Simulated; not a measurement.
Reactions of `N[C]1(F)[CH2][GeH2]1`.

Gas-phase electronic energies from the program, PBE0-D4/def2-TZVP geometries. CCSD(T)/CBS adds triple-zeta CCSD(T) − MP2 to the extrapolated MP2 energy (def2 sets, frozen cores). This one scheme is used for every species, atoms too. No spin–orbit coupling; open shells (•) take unrestricted orbitals. Spin–orbit coupling would lower the free atoms: a little for C, F; clearly for Ge. For Ge outer-core shells are correlated without core-valence functions, so the limit isn't a true one: a few kJ/mol of doubt a bond, and 10 to 20 or more in all where bonds break to atoms. Scalar relativity is left out up to krypton. One conformer a species, not always the lowest.

```tsv
reaction	MP2/CBS(def2) (kcal/mol)
`N[C]1(F)[CH2][GeH2]1` + H₂O → `O[C]1(F)[CH2][GeH2]1` + NH₃	6.1
`N[C]1(F)[CH2][GeH2]1` → `C=C[NH][GeH2][F]`	-50.4
`N[C]1(F)[CH2][GeH2]1` → `C[N](C)[Ge][F]`	-65.1
`N[C]1(F)[CH2][GeH2]1` + CH₄ → `C[C]1(F)[CH2][GeH2]1` + NH₃	-0.9
`N[C]1(F)[CH2][GeH2]1` → 2 C• + F• + Ge• + 6 H• + N•	931.5
```

**Question.** Give the CCSD(T)/CBS values in the same order. (Estimate.)

**Answer.** The calculation gave: 4.9, -50.2, -64.8, -0.7, 916.3 kcal/mol.

Largest T1 diagnostic: 0.015, for `C[N](C)[Ge][F]`.

Wall-clock times of runs on species here (3 to 12 atoms): PBE0-D4/def2-TZVP vibrational analysis (5 runs), 0.8 s to 3.9 min each; PBE0-D4/def2-TZVP relaxation (8 runs), 0.8 to 44 s each. They ran on 2 to 4 threads of various AMD EPYC, Arm Neoverse and Intel Xeon processors (where recorded). Some hosts were shared, so the times are rough. The program was a development build.
